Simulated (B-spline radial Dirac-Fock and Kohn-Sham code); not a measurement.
**Total and shell-resolved photoionisation of No⁶⁺**

System: No⁶⁺, [Rn] 5f10.

The computed values come from a radial finite-basis atomic code: the independent-particle Dirac-Slater model, thresholds from Dirac-Fock.

Computed thresholds (eV): K 149301.2, L1 29333.9, L2 28358.7, L3 21953.4, M1 7788.6, M2 7343.1, M3 5816.4, M4 5134.8, M5 4849.3, N1 2207.2, N2 1999.1, N3 1577.4, N4 1252.5, N5 1178.5, N6 749.0, N7 728.9, O1 596.2, O2 507.5, O3 397.5, O4 265.3, O5 248.6, O6 101.1, O7 98.29, P1 157.6, P2 125.8, P3 103.3.

| photon energy (eV) | total (b) | K (%) | L (%) | M (%) | N (%) | O (%) | P (%) |
| --- | --- | --- | --- | --- | --- | --- | --- |
| 100 | 1.360e+07 | – | – | – | – | 100.0 | – |
| 113 | 2.047e+07 | – | – | – | – | 98.0 | 2.0 |
| 150 | 7.280e+06 | – | – | – | – | 93.4 | 6.6 |
| 196 | 1.457e+06 | – | – | – | – | 79.1 | 20.9 |
| 241 | 350200 | – | – | – | – | 43.0 | 57.0 |
| 800 | 4.235e+06 | – | – | – | 83.5 | 15.7 | 0.8 |
| 4000 | 242500 | – | – | – | 82.5 | 16.3 | 1.2 |
| 5414.7 | 366100 | – | – | 67.7 | 26.3 | 5.6 | 0.5 |
| 7170 | 210000 | – | – | 71.2 | 23.1 | 5.2 | 0.5 |
| 7870 | 183600 | – | – | 73.8 | 21.0 | 4.8 | 0.5 |
| 12000 | 64090 | – | – | 73.8 | 20.7 | 4.9 | 0.6 |
| 30000 | 22700 | – | 73.0 | 19.8 | 5.5 | 1.4 | 0.2 |
| 100000 | 1015 | – | 74.5 | 18.6 | 5.2 | 1.4 | 0.3 |
